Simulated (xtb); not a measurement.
xtb input (GFN2-xTB):

```bash
xtb mol.xyz --gfn 2 --ohess tight --chrg -1 --uhf 0
```
mol.xyz:
```
9

C      0.11362804    -1.51752116    -0.00126968
C      1.20916541    -0.53852982     0.13338371
N      1.14046208     0.74438871     0.06609083
C     -0.07214151     1.29637705    -0.02979519
N     -1.24900633     0.59243734    -0.11362928
C     -1.06437161    -0.78874228    -0.04575844
H      2.26120488    -0.95116861     0.20867996
H     -0.18137624     2.33325994    -0.07255753
H     -1.99570224    -1.30020517    -0.09267849
```

Output:

```
           -------------------------------------------------
          |                Calculation Setup                |
           -------------------------------------------------

           -------------------------------------------------
          |                 G F N 2 - x T B                 |
           -------------------------------------------------

        Reference                      10.1021/acs.jctc.8b01176
      * Hamiltonian:
        H0-scaling (s, p, d)           1.850000    2.230000    2.230000
        zeta-weighting                 0.500000
      * Dispersion:
        s8                             2.700000
        a1                             0.520000
        a2                             5.000000
        s9                             5.000000
      * Repulsion:
        kExp                           1.500000    1.000000
        rExp                           1.000000
      * Coulomb:
        alpha                          2.000000
        third order                    shell-resolved
        anisotropic                    true
        a3                             3.000000
        a5                             4.000000
        cn-shift                       1.200000
        cn-exp                         4.000000
        max-rad                        5.000000

          ...................................................
          :                      SETUP                      :
          :.................................................:
          :  # basis functions                  27          :
          :  # atomic orbitals                  27          :
          :  # shells                           15          :
          :  # electrons                        30          :
          :  max. iterations                   250          :
          :  Hamiltonian                  GFN2-xTB          :
          :  restarted?                      false          :
          :  GBSA solvation                  false          :
          :  PC potential                    false          :
          :  electronic temp.          300.0000000     K    :
          :  accuracy                    1.0000000          :
          :  -> integral cutoff          0.2500000E+02      :
          :  -> integral neglect         0.1000000E-07      :
          :  -> SCF convergence          0.1000000E-05 Eh   :
          :  -> wf. convergence          0.1000000E-03 e    :
          :  Broyden damping             0.4000000          :
          :  net charge                         -1          :
          :  unpaired electrons                  0          :
          ...................................................

 iter      E             dE          RMSdq      gap      omega  full diag
   1    -16.1718163 -0.161718E+02  0.586E+00    2.71       0.0  T
   2    -16.2192154 -0.473991E-01  0.431E+00    0.78       1.0  T
   3    -16.2340830 -0.148676E-01  0.225E+00    1.90       1.0  T
   4    -16.2393556 -0.527263E-02  0.676E-01    1.51       1.0  T
   5    -16.2426088 -0.325322E-02  0.214E-01    1.54       1.0  T
   6    -16.2426851 -0.762478E-04  0.117E-01    1.54       1.0  T
[...]

 * 7 selected distances

     #   Z          #   Z                                           value/Å
     2   6 C        3   7 N                                       1.3420284 (max)
     3   7 N        4   6 C                                       1.3205526
     4   6 C        5   7 N                                       1.3206382
     5   7 N        6   6 C                                       1.3419702
     2   6 C        7   1 H                                       1.1003571
     4   6 C        8   1 H                                       1.0962807 (min)
     6   6 C        9   1 H                                       1.1002793

 * 2 distinct bonds (by element types)

   Z      Z             #   av. dist./Å        max./Å        min./Å
   1 H    6 C           3     1.0989724     1.1003571     1.0962807
   6 C    7 N           4     1.3312974     1.3420284     1.3205526

           -------------------------------------------------
          |               Frequency Printout                |
           -------------------------------------------------
 projected vibrational frequencies (cm⁻¹)
eigval :       -0.00     0.00     0.00     0.00     0.00     0.00
eigval :      234.57   240.95   608.96   634.73   717.51   763.41
eigval :      876.30   935.76  1013.30  1042.64  1149.38  1152.11
eigval :     1206.60  1293.63  1329.14  1373.36  1447.01  1555.80
eigval :     2813.09  2829.77  2864.24
 reduced masses (amu)
   1: 12.19   2: 11.63   3: 11.76   4: 12.04   5: 12.16   6: 11.46   7: 11.15   8:  9.08
   9: 12.50  10: 11.97  11:  9.26  12:  5.37  13:  4.86  14:  4.16  15: 11.55  16: 12.57
  17:  8.54  18:  7.80  19: 12.22  20:  3.30  21:  6.19  22: 10.30  23:  9.18  24: 10.83
  25:  1.74  26:  1.71  27:  1.71
 IR intensities (km·mol⁻¹)
   1:  9.64   2:  2.96   3:  9.45   4:  3.67   5:  9.65   6:  4.52   7:  0.00   8:  2.50
   9: 11.99  10: 15.22  11:  8.30  12: 25.64  13:  0.50  14:  0.01  15:  0.85  16:  4.17
  17:  1.84  18:  0.06  19: 30.76  20:  1.03  21:  0.28  22: 10.01  23: 75.64  24:191.68
  25:564.81  26:285.41  27:168.20
 Raman intensities (Ä⁴*amu⁻¹)
   1:  0.00   2:  0.00   3:  0.00   4:  0.00   5:  0.00   6:  0.00   7:  0.00   8:  0.00
   9:  0.00  10:  0.00  11:  0.00  12:  0.00  13:  0.00  14:  0.00  15:  0.00  16:  0.00
  17:  0.00  18:  0.00  19:  0.00  20:  0.00  21:  0.00  22:  0.00  23:  0.00  24:  0.00
  25:  0.00  26:  0.00  27:  0.00
 output can be read by thermo (or use thermo option).
 writing <g98.out> molden fake output.
 recommended (thermochemical) frequency scaling factor: 1.0
           -------------------------------------------------
          |             Thermodynamic Functions             |
           -------------------------------------------------

c2v symmetry found (for desy threshold:  0.10E+00) used in thermo

          ...................................................
          :                      SETUP                      :
          :.................................................:
          :  # frequencies                          21      :
          :  # imaginary freq.                       0      :
          :  linear?                             false      :
          :  only rotor calc.                    false      :
          :  symmetry                              c2v      :
          :  rotational number                       2      :
          :  scaling factor                  1.0000000      :
          :  rotor cutoff                   50.0000000 cm⁻¹ :
          :  imag. cutoff                  -20.0000000 cm⁻¹ :
          :.................................................:

    mode    ω/cm⁻¹     T·S(HO)/kcal·mol⁻¹    T·S(FR)/kcal·mol⁻¹   T·S(vib)
   ------------------------------------------------------------------------
       1    234.57    -0.54969 ( 99.79%)    -0.59843 (  0.21%)    -0.54979
       2    240.95    -0.53544 ( 99.81%)    -0.59050 (  0.19%)    -0.53554
   ------------------------------------------------------------------------

   temp. (K)  partition function   enthalpy   heat capacity  entropy
Note: The following floating-point exceptions are signalling: IEEE_UNDERFLOW_FLAG IEEE_DENORMAL
normal termination of xtb
                                   cal/mol     cal/K/mol   cal/K/mol   J/K/mol
 298.15  VIB   2.67                 1110.403      9.959      5.674
         ROT  0.377E+05              888.752      2.981     23.920
         INT  0.100E+06             1999.155     12.940     29.593
         TR   0.680E+27             1481.254      4.968     39.001
         TOT                        3480.4092    17.9083    68.5941   286.9978

       T/K    H(0)-H(T)+PV         H(T)/Eh          T*S/Eh         G(T)/Eh
   ------------------------------------------------------------------------
    298.15    0.554639E-02    0.649662E-01    0.325913E-01    0.323749E-01
   ------------------------------------------------------------------------

         :::::::::::::::::::::::::::::::::::::::::::::::::::::
         ::                  THERMODYNAMIC                  ::
         :::::::::::::::::::::::::::::::::::::::::::::::::::::
         :: total free energy         -16.011905984326 Eh   ::
         ::.................................................::
         :: total energy              -16.044280874707 Eh   ::
         :: zero point energy           0.059419781199 Eh   ::
         :: G(RRHO) w/o ZPVE           -0.027044890818 Eh   ::
         :: G(RRHO) contrib.            0.032374890381 Eh   ::
         :::::::::::::::::::::::::::::::::::::::::::::::::::::

optimized geometry written to: xtbopt.xyz

           -------------------------------------------------
          | TOTAL ENERGY              -16.044280874707 Eh   |
          | TOTAL ENTHALPY            -15.979314708411 Eh   |
          | TOTAL FREE ENERGY         -16.011905984326 Eh   |
          | GRADIENT NORM               0.000122711482 Eh/α |
          | HOMO-LUMO GAP               1.610625382548 eV   |
           -------------------------------------------------

------------------------------------------------------------------------
------------------------------------------------------------------------
 total:
 SCF:
 ANC optimizer:
 analytical hessian:
```

It need not be the lowest isomer of its formula. Whether it binds its extra electron was not tested at this geometry.
